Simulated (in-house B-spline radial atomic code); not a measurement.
Whole-atom quantities along the 56-electron series, configuration [Kr] 4d10 4f10. Computed with a B-spline radial code for spherical atoms: non-relativistic Hartree-Fock, average of the configuration, point nuclei.

For ions that NIST doesn't list, the configuration is carried over from the isoelectronic series.

This level leaves out relativity, spin-orbit splitting included, which matters for heavy ions.

```json
{"ion": "U36+", "Z": "92", "E/Z² (Eh)": "-2.9532", "Σ<r²> (bohr²)": "4.1652", "n(0)/Z³ (bohr⁻³)": "0.72093", "Lamb diamagnetic shielding (ppm)": "10932.3", "repulsion over attraction": "0.1177"}
{"ion": "Np37+", "Z": "93", "E/Z² (Eh)": "-2.9617", "Σ<r²> (bohr²)": "4.0298", "n(0)/Z³ (bohr⁻³)": "0.72119", "Lamb diamagnetic shielding (ppm)": "11070.1", "repulsion over attraction": "0.11669"}
{"ion": "Pu38+", "Z": "94", "E/Z² (Eh)": "-2.9701", "Σ<r²> (bohr²)": "3.9012", "n(0)/Z³ (bohr⁻³)": "0.72144", "Lamb diamagnetic shielding (ppm)": "11208", "repulsion over attraction": "0.11568"}
{"ion": "Am39+", "Z": "95", "E/Z² (Eh)": "-2.9783", "Σ<r²> (bohr²)": "3.7789", "n(0)/Z³ (bohr⁻³)": "0.7217", "Lamb diamagnetic shielding (ppm)": "11345.8", "repulsion over attraction": "0.1147"}
{"ion": "Cm40+", "Z": "96", "E/Z² (Eh)": "-2.9863", "Σ<r²> (bohr²)": "3.6624", "n(0)/Z³ (bohr⁻³)": "0.72194", "Lamb diamagnetic shielding (ppm)": "11483.5", "repulsion over attraction": "0.11372"}
{"ion": "Bk41+", "Z": "97", "E/Z² (Eh)": "-2.9942", "Σ<r²> (bohr²)": "3.5514", "n(0)/Z³ (bohr⁻³)": "0.72219", "Lamb diamagnetic shielding (ppm)": "11621.3", "repulsion over attraction": "0.11276"}
{"ion": "Cf42+", "Z": "98", "E/Z² (Eh)": "-3.002", "Σ<r²> (bohr²)": "3.4456", "n(0)/Z³ (bohr⁻³)": "0.72243", "Lamb diamagnetic shielding (ppm)": "11759.1", "repulsion over attraction": "0.11182"}
{"ion": "Es43+", "Z": "99", "E/Z² (Eh)": "?", "Σ<r²> (bohr²)": "?", "n(0)/Z³ (bohr⁻³)": "?", "Lamb diamagnetic shielding (ppm)": "?", "repulsion over attraction": "?"}
{"ion": "Fm44+", "Z": "100", "E/Z² (Eh)": "?", "Σ<r²> (bohr²)": "?", "n(0)/Z³ (bohr⁻³)": "?", "Lamb diamagnetic shielding (ppm)": "?", "repulsion over attraction": "?"}
{"ion": "Md45+", "Z": "101", "E/Z² (Eh)": "-3.0246", "Σ<r²> (bohr²)": "3.1556", "n(0)/Z³ (bohr⁻³)": "0.72312", "Lamb diamagnetic shielding (ppm)": "12172.4", "repulsion over attraction": "0.10906"}
{"ion": "No46+", "Z": "102", "E/Z² (Eh)": "?", "Σ<r²> (bohr²)": "?", "n(0)/Z³ (bohr⁻³)": "?", "Lamb diamagnetic shielding (ppm)": "?", "repulsion over attraction": "?"}
{"ion": "Lr47+", "Z": "103", "E/Z² (Eh)": "-3.039", "Σ<r²> (bohr²)": "2.9827", "n(0)/Z³ (bohr⁻³)": "0.72357", "Lamb diamagnetic shielding (ppm)": "12447.9", "repulsion over attraction": "0.10729"}
{"ion": "Rf48+", "Z": "104", "E/Z² (Eh)": "-3.046", "Σ<r²> (bohr²)": "2.9017", "n(0)/Z³ (bohr⁻³)": "0.72378", "Lamb diamagnetic shielding (ppm)": "12585.6", "repulsion over attraction": "0.10642"}
{"ion": "Db49+", "Z": "105", "E/Z² (Eh)": "-3.0529", "Σ<r²> (bohr²)": "2.824", "n(0)/Z³ (bohr⁻³)": "0.724", "Lamb diamagnetic shielding (ppm)": "12723.3", "repulsion over attraction": "0.10557"}
{"ion": "Sg50+", "Z": "106", "E/Z² (Eh)": "-3.0598", "Σ<r²> (bohr²)": "2.7494", "n(0)/Z³ (bohr⁻³)": "0.72421", "Lamb diamagnetic shielding (ppm)": "12861", "repulsion over attraction": "0.10473"}
{"ion": "Bh51+", "Z": "107", "E/Z² (Eh)": "-3.0665", "Σ<r²> (bohr²)": "2.6778", "n(0)/Z³ (bohr⁻³)": "0.72441", "Lamb diamagnetic shielding (ppm)": "12998.7", "repulsion over attraction": "0.1039"}
{"ion": "Hs52+", "Z": "108", "E/Z² (Eh)": "-3.073", "Σ<r²> (bohr²)": "2.6091", "n(0)/Z³ (bohr⁻³)": "0.72462", "Lamb diamagnetic shielding (ppm)": "13136.4", "repulsion over attraction": "0.10308"}
{"ion": "Mt53+", "Z": "109", "E/Z² (Eh)": "-3.0795", "Σ<r²> (bohr²)": "2.543", "n(0)/Z³ (bohr⁻³)": "0.72482", "Lamb diamagnetic shielding (ppm)": "13274.1", "repulsion over attraction": "0.10227"}
{"ion": "Ds54+", "Z": "110", "E/Z² (Eh)": "-3.0859", "Σ<r²> (bohr²)": "2.4794", "n(0)/Z³ (bohr⁻³)": "0.72501", "Lamb diamagnetic shielding (ppm)": "13411.8", "repulsion over attraction": "0.10148"}
{"ion": "Rg55+", "Z": "111", "E/Z² (Eh)": "-3.0922", "Σ<r²> (bohr²)": "2.4183", "n(0)/Z³ (bohr⁻³)": "0.72521", "Lamb diamagnetic shielding (ppm)": "13549.5", "repulsion over attraction": "0.10069"}
{"ion": "Cn56+", "Z": "112", "E/Z² (Eh)": "-3.0984", "Σ<r²> (bohr²)": "2.3594", "n(0)/Z³ (bohr⁻³)": "0.7254", "Lamb diamagnetic shielding (ppm)": "13687.2", "repulsion over attraction": "0.099922"}
{"ion": "Fl58+", "Z": "114", "E/Z² (Eh)": "-3.1105", "Σ<r²> (bohr²)": "2.248", "n(0)/Z³ (bohr⁻³)": "0.72577", "Lamb diamagnetic shielding (ppm)": "13962.6", "repulsion over attraction": "0.098411"}
{"ion": "Mc59+", "Z": "115", "E/Z² (Eh)": "-3.1164", "Σ<r²> (bohr²)": "2.1953", "n(0)/Z³ (bohr⁻³)": "0.72595", "Lamb diamagnetic shielding (ppm)": "14100.2", "repulsion over attraction": "0.097671"}
{"ion": "Lv60+", "Z": "116", "E/Z² (Eh)": "-3.1222", "Σ<r²> (bohr²)": "2.1445", "n(0)/Z³ (bohr⁻³)": "0.72613", "Lamb diamagnetic shielding (ppm)": "14237.9", "repulsion over attraction": "0.096941"}
{"ion": "Ts61+", "Z": "117", "E/Z² (Eh)": "-3.128", "Σ<r²> (bohr²)": "2.0954", "n(0)/Z³ (bohr⁻³)": "0.72631", "Lamb diamagnetic shielding (ppm)": "14375.6", "repulsion over attraction": "0.096221"}
{"ion": "Og62+", "Z": "118", "E/Z² (Eh)": "-3.1336", "Σ<r²> (bohr²)": "2.0481", "n(0)/Z³ (bohr⁻³)": "0.72649", "Lamb diamagnetic shielding (ppm)": "14513.2", "repulsion over attraction": "0.095512"}
```

Question: Fill in the row of Es43+.

Answer: E/Z² (Eh): -3.0097; Σ<r²> (bohr²): 3.3445; n(0)/Z³ (bohr⁻³): 0.72266; Lamb diamagnetic shielding (ppm): 11896.9; repulsion over attraction: 0.11088.

Question: Fill in the row of Fm44+.

Answer: E/Z² (Eh): -3.0172; Σ<r²> (bohr²): 3.2479; n(0)/Z³ (bohr⁻³): 0.72289; Lamb diamagnetic shielding (ppm): 12034.6; repulsion over attraction: 0.10996.

Question: Fill in the row of No46+.

Answer: E/Z² (Eh): -3.0318; Σ<r²> (bohr²): 3.0673; n(0)/Z³ (bohr⁻³): 0.72335; Lamb diamagnetic shielding (ppm): 12310.1; repulsion over attraction: 0.10817.

Question: With what power of Z does the column «Σ<r²> (bohr²)» change over this range?

Answer: A fit of the logarithm of its size against log Z from Z = 92 to 118 has slope -2.85. Unscreened non-relativistic hydrogenic orbitals would give -2.

Run times: 26 timed runs behind this took 0.05 to 0.18 s of wall time each (median 0.09 s), on one thread (processor not recorded).
